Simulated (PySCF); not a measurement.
Compound: C4H12SeSi.
Numbering: `[CH3:1][C:2]([CH3:3])([CH3:4])[Se:5][SiH3:6]` (hydrogens: H7, H8, H9 on C1; H10, H11, H12 on C3; H13, H14, H15 on C4; H16, H17, H18 on Si6)

Cartesian coordinates in Å at the PBE0-D3(BJ)/def2-SVP level; atoms count from 1:
```xyz
18
C4H12SeSi angstrom
C     -0.521   -0.804    1.116
C     -0.577   -0.122   -0.243
C     -1.717   -0.690   -1.080
C     -0.717    1.387   -0.101
Se     1.077   -0.550   -1.306
Si     2.715    0.088    0.132
H     -1.466   -0.624    1.657
H      0.294   -0.411    1.744
H     -0.382   -1.890    1.016
H     -2.678   -0.481   -0.581
H     -1.626   -1.780   -1.201
H     -1.751   -0.233   -2.081
H     -0.749    1.880   -1.083
H      0.114    1.824    0.473
H     -1.653    1.623    0.434
H      3.976   -0.042   -0.656
H      2.557    1.504    0.588
H      2.808   -0.779    1.347
```

All values: PBE0/pcSseg-1 and CAM-B3LYP/def2-SVPD (PySCF, non-relativistic), on one gas-phase PBE0-D3(BJ)/def2-SVP geometry that isn't relaxed in the solvent. The solvent is an IEF-PCM continuum (cavity from Bondi-type radii × 1.2). The model holds no explicit solvent molecules, cavitation or dispersion. Spin–orbit coupling is left out although an atom past zinc is present.

Gas phase at PBE0/pcSseg-1: HOMO -6.52 eV, LUMO -0.04 eV, dipole 1.80 D.

What does the continuum do to the energy, the frontier levels and the dipole at PBE0/pcSseg-1 in chloroform and water?

| solvent | ε | E(solvent) − E(gas) (kJ/mol) | polarisation term (kJ/mol) | distortion of the solute (kJ/mol) | HOMO (eV) | LUMO (eV) | dipole (D) |
| --- | --- | --- | --- | --- | --- | --- | --- |
| chloroform | 4.711 | -6.96 | -7.82 | 0.86 | -6.58 | 0.00 | 2.32 |
| water | 78.36 | -10.11 | -12.07 | 1.96 | -6.64 | -0.01 | 2.60 |

Polarisation term: ½ Σ q·V over the induced surface charges. Distortion: the rise of the solute's own energy as its density leaves the gas-phase optimum. From chloroform to water the lowering changes by a factor 1.45, Onsager's factor (ε − 1)/(2ε + 1) by 1.38 and ε itself by 16.6.

Which radius a makes the point-dipole formula ΔE = −[(ε − 1)/(2ε + 1)]·μ²/a³ give the value in water, with the gas-phase dipole?

μ = 0.708 au and |ΔE| = 0.00385 Eh give a = 2.12 Å; the farthest nucleus lies 4.05 Å from the centroid of the nuclei, so such a sphere wouldn't even hold the nuclei. The formula assumes a rigid point dipole at the centre of a sphere.

Give the dipole vector in the frame of the coordinates (D, pointing from negative to positive charge), gas and water.

Gas (-1.30, 0.45, 1.16), solvent (-1.76, 0.71, 1.78). Its length changes by +44 % and its direction by 4°.

Which Mulliken charges (PBE0/pcSseg-1) respond most in chloroform (means over atoms taken as equivalent)?

| atoms | environment | gas (e) | solvent (e) | change |
| --- | --- | --- | --- | --- |
| Se5 | selenium bonded to C and Si | -0.262 | -0.305 | -0.043 |
| C2 | sp3 carbon bound to selenium | -0.656 | -0.646 | +0.010 |
| C1/C3/C4 | methyl carbon | -0.145 | -0.152 | -0.007 |
| H7 (×9) | methyl hydrogen | +0.124 | +0.129 | +0.005 |
| Si6 | SiH3 silicon | +0.443 | +0.447 | +0.004 |
| H16/H17/H18 | Si–H hydrogen | -0.068 | -0.066 | +0.002 |

Which Mayer bond orders change most in chloroform?

```
   bond  length (Å)    gas  solvent  change
 C2–Se5       2.012  0.995    0.983  -0.012
Se5–Si6       2.271  0.980    0.971  -0.009
Si6–H17       1.496  0.909    0.913  +0.004
Si6–H18       1.495  0.907    0.910  +0.003
 C3–H10       1.103  0.955    0.953  -0.002
 C3–H12       1.101  0.959    0.957  -0.002
Si6–H16       1.492  0.949    0.947  -0.002
  C1–C2       1.521  0.982    0.983  +0.001
```

Gas phase at CAM-B3LYP/def2-SVPD: HOMO -7.77 eV, LUMO 0.76 eV, dipole 1.76 D.

What does the continuum do to the energy, the frontier levels and the dipole at CAM-B3LYP/def2-SVPD in chloroform?

| solvent | ε | E(solvent) − E(gas) (kJ/mol) | polarisation term (kJ/mol) | distortion of the solute (kJ/mol) | HOMO (eV) | LUMO (eV) | dipole (D) |
| --- | --- | --- | --- | --- | --- | --- | --- |
| chloroform | 4.711 | -6.88 | -7.82 | 0.94 | -7.81 | 0.81 | 2.33 |

How does the static polarisability (CAM-B3LYP/def2-SVPD, frozen core, with the continuum's full static response) change?

```
    medium  isotropic (au)  principal values (au)  ⟨r²⟩ of the electrons (bohr²)
       gas           107.6     93.1, 101.6, 128.2                         1193.3
chloroform           138.1    120.7, 132.8, 160.7                         1192.8
```

The isotropic value in chloroform is 1.28 times the gas-phase one; no cavity-field correction is applied. ⟨r²⟩ is taken about the centre of nuclear charge.

Wall time of the runs with 18 atoms in the input: PBE0/pcSseg-1 NMR shielding (3 runs), 22 to 24 s each; TDDFT CAM-B3LYP/def2-SVPD (2 runs), 43 to 96 s each. They ran on one thread of Arm Neoverse V2. The times give a sense of scale, and aren't a controlled comparison. The hosts were shared with other jobs, which can slow a run.
